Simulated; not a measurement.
The numbers below are computed, except where a source is named.
Isoelectronic series with 15 electrons, each ion in its NIST ground configuration. Code: a radial shooting solver on a logarithmic mesh with Libxc functionals. Model: scalar-relativistic Kohn-Sham, r2SCAN, spin-unpolarised, spherical densities, finite nucleus; meta-GGA in the generalised Kohn-Sham scheme; Fermi nuclear charge, rms radius of each element as measured or else 0.836 A^(1/3) + 0.57 fm. Total energies (hartree) and orbital eigenvalues (eV) (* marks an orbital that is empty in some or all of the ions):

\begin{tabular}{lrrrrrrrrr}
ion & configuration & E (hartree) & 4p* & 4s* & 3d* & 3p & 3s & 2p & 2s \\ \hline
Ce43+ & [Ne] 3s2 3p3 & -7168.0652 & -1768.251 & -1851.372 & -3133.668 & -3360.997 & -3566.193 & -8434.892 & -9088.212 \\
Eu48+ & [Ne] 3s2 3p3 & -8595.3759 & -2190.290 & -2295.930 & -3868.786 & -4139.198 & -4399.872 & -10278.97 & -11122.60 \\
Er53+ & [Ne] 3s2 3p3 & -10173.4383 & -2659.767 & -2794.019 & -4682.145 & -5003.335 & -5334.763 & -12318.27 & -13407.43 \\
Ta58+ & [Ne] 3s2 3p3 & -11910.5277 & -3177.694 & -3348.318 & -5574.330 & -5955.503 & -6377.166 & -14557.67 & -15962.54 \\
Pt63+ & [Ne] 3s2 3p3 & -13816.4834 & -3745.195 & -3962.031 & -6545.988 & -6998.032 & -7534.673 & -17002.54 & -18812.04 \\
Bi68+ & [Ne] 3s2 3p3 & -15903.0213 & -4363.524 & -4639.007 & -7597.827 & -8133.504 & -8816.470 & -19658.76 & -21985.37 \\
Ra73+ & [Ne] 3s2 3p3 & -18183.9989 & -5034.066 & -5383.849 & -8730.618 & -9364.775 & -10233.65 & -22532.81 & -25518.44 \\
Np78+ & [Ne] 3s2 3p3 & -20677.4345 & -5758.349 & -6202.399 & -9945.177 & -10694.97 & -11800.46 & -25631.67 & -29458.16 \\
Cf83+ & [Ne] 3s2 3p3 & -23403.7682 & -6538.061 & -7101.520 & -11242.39 & -12127.56 & -13533.80 & -28963.04 & -33860.66 \\
Lr88+ & [Ne] 3s2 3p3 & -26389.5479 & -7375.054 & -8089.958 & -12623.21 & -13666.32 & -15455.50 & -32535.20 & -38799.68 \\
Hs93+ & [Ne] 3s2 3p3 & -29669.6234 & -8271.360 & -9179.032 & -14088.59 & -15315.38 & -17594.22 & -36357.09 & -44373.84 \\
\end{tabular}

Time and hardware: 11 timed runs behind this needed 0.06 s of wall time each, on one thread (processor not recorded).
